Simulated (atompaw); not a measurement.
**Plane-wave convergence, PAW (atompaw) potential for Ge (Z = 32)**

| Item | Value |
| --- | --- |
| Element | germanium |
| Generator | atompaw 4.2.0.5 |
| Type | PAW |
| Functional | PBE |
| Relativity | non-relativistic |
| Frozen core | [Ar] 3d10 |
| Valence charge | 4 |
| Reference configuration | 4s1 4p3 |
| Partial waves | 4s (bound): rc 2.50 bohr; 4s channel at -0.39 Ry: rc 2.00 bohr; 4p (bound): rc 2.50 bohr; 4p channel at 0.15 Ry: rc 2.50 bohr |
| Local potential | bessel scheme, radius 2.15 bohr |
| Core correction | smooth core density matched at 2.35 bohr |
| Augmentation charge | sinc compensation charge, radius 2.15 bohr; PAW radius 2.50 bohr; waves and projectors: custom polynom2 7 10 vanderbiltortho |

The pseudo-atom Hamiltonian at the reference potential is diagonalised in spherical Bessel functions j_l(qr) that vanish at 20 bohr, with q² up to the cutoff. All-electron valence levels (Ry): 4s -0.9038, 4p -0.3374.

Q: How do the lowest levels (Ry) of each channel move with the cutoff, and are there ghosts?

A:

```json
{"cutoff (Ry)": "8", "s #1": "-0.9011", "p #1": "-0.3242", "d #1": "0.0522", "f #1": "0.1091", "f #2": "0.2309", "Σ f·Δε (mRy)": "42.3"}
{"cutoff (Ry)": "10", "s #1": "-0.9025", "p #1": "-0.3315", "d #1": "0.0522", "f #1": "0.1091", "f #2": "0.2309", "Σ f·Δε (mRy)": "19.0"}
{"cutoff (Ry)": "12", "s #1": "-0.9026", "p #1": "-0.3348", "d #1": "0.0522", "f #1": "0.1091", "f #2": "0.2309", "Σ f·Δε (mRy)": "8.9"}
{"cutoff (Ry)": "15", "s #1": "-0.9028", "p #1": "-0.3355", "d #1": "0.0522", "f #1": "0.1091", "f #2": "0.2309", "Σ f·Δε (mRy)": "6.7"}
{"cutoff (Ry)": "18", "s #1": "-0.9034", "p #1": "-0.3357", "d #1": "0.0522", "f #1": "0.1091", "f #2": "0.2309", "Σ f·Δε (mRy)": "5.4"}
{"cutoff (Ry)": "21", "s #1": "-0.9036", "p #1": "-0.3364", "d #1": "0.0522", "f #1": "0.1091", "f #2": "0.2309", "Σ f·Δε (mRy)": "3.4"}
{"cutoff (Ry)": "25", "s #1": "-0.9036", "p #1": "-0.3370", "d #1": "0.0522", "f #1": "0.1091", "f #2": "0.2309", "Σ f·Δε (mRy)": "1.4"}
{"cutoff (Ry)": "30", "s #1": "-0.9037", "p #1": "-0.3371", "d #1": "0.0522", "f #1": "0.1091", "f #2": "0.2309", "Σ f·Δε (mRy)": "1.1"}
{"cutoff (Ry)": "35", "s #1": "-0.9038", "p #1": "-0.3372", "d #1": "0.0522", "f #1": "0.1091", "f #2": "0.2309", "Σ f·Δε (mRy)": "0.7"}
{"cutoff (Ry)": "40", "s #1": "-0.9038", "p #1": "-0.3373", "d #1": "0.0522", "f #1": "0.1091", "f #2": "0.2309", "Σ f·Δε (mRy)": "0.4"}
{"cutoff (Ry)": "45", "s #1": "-0.9038", "p #1": "-0.3373", "d #1": "0.0522", "f #1": "0.1091", "f #2": "0.2309", "Σ f·Δε (mRy)": "0.3"}
{"cutoff (Ry)": "400", "s #1": "-0.9038", "p #1": "-0.3374", "d #1": "0.0522", "f #1": "0.1091", "f #2": "0.2309", "Σ f·Δε (mRy)": "0.0"}
```

Result: no extra level below or beside the all-electron valence levels (s, p, d, f tested); 10 mRy is reached at 12 Ry and 1 mRy at 35 Ry.

Run time: the atompaw run behind this took 0.59 s on one thread (processor not recorded).
